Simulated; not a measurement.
Fm, configuration [Rn] 5f12 7s2.

Method: scalar-relativistic Kohn-Sham, HCTH/407, spin-unpolarised, spherical densities, finite nucleus; Fermi nuclear charge, rms radius 5.89 fm (estimated from 0.836 A^(1/3) + 0.57 fm); computed with a radial shooting solver on a logarithmic mesh with Libxc functionals.

Energy parts (hartree):
part                       energy
total                 -34709.7313
kinetic                42395.7732
electron-nucleus      -89323.4269
Hartree                12785.9616
exchange-correlation    -568.0392

Orbitals (lengths in bohr, moments of r in powers of bohr; r(90%) holds 90 % of the orbital's charge):
| orbital | occ. | eigenvalue (hartree) | <r^4> | <r^2> | r(90%) |
|---|---|---|---|---|---|
| 1s | 2 | -5237.537 | 1.241e-07 | 0.0002051 | 0.0225 |
| 2s | 2 | -1012.748 | 0.00001624 | 0.003027 | 0.0790 |
| 2p | 6 | -814.5342 | 0.00001623 | 0.002844 | 0.0789 |
| 3s | 2 | -262.4649 | 0.0005708 | 0.01943 | 0.191 |
| 3p | 6 | -208.4561 | 0.0007299 | 0.02160 | 0.204 |
| 3d | 10 | -167.4617 | 0.0005704 | 0.01812 | 0.193 |
| 4s | 2 | -70.00006 | 0.01104 | 0.08802 | 0.399 |
| 4p | 6 | -52.40331 | 0.01606 | 0.1053 | 0.439 |
| 4d | 10 | -36.77699 | 0.01968 | 0.1137 | 0.464 |
| 4f | 14 | -20.95926 | 0.01991 | 0.1074 | 0.466 |
| 5s | 2 | -16.06782 | 0.1792 | 0.3585 | 0.798 |
| 5p | 6 | -10.41510 | 0.3050 | 0.4633 | 0.912 |
| 5d | 10 | -5.05939 | 0.5872 | 0.6249 | 1.08 |
| 6s | 2 | -2.21746 | 4.436 | 1.749 | 1.78 |
| 6p | 6 | -0.92974 | 13.10 | 2.907 | 2.33 |
| 5f | 12 | -0.20944 | 6.017 | 1.544 | 1.79 |
| 7s | 2 | -0.14715 | 526.1 | 17.77 | 5.96 |

The highest occupied level is 7s at -4.004 eV. Summed over all electrons, <r^2> = 88.58 bohr^2, which gives a Langevin (diamagnetic) susceptibility term of -70.2 x 10^-6 cm^3/mol. For comparison, the ionisation energy in NIST's Atomic Spectra Database is 6.5 eV (semi-empirical). In exact Kohn-Sham theory the highest level is minus the ionisation energy, but local and semilocal functionals leave it too shallow, through self-interaction and a potential that decays too fast; potentials with the right tail come closer. The density falls to 0.001 e/bohr^3 at r = 5.00 bohr.

Beside tabulated values, note that spin-unpolarised runs miss the spin-polarisation part of the exchange energy of open shells, and scalar-relativistic runs lack spin-orbit coupling.

The calculation behind this took 0.18 s of wall time on one thread (processor not recorded).
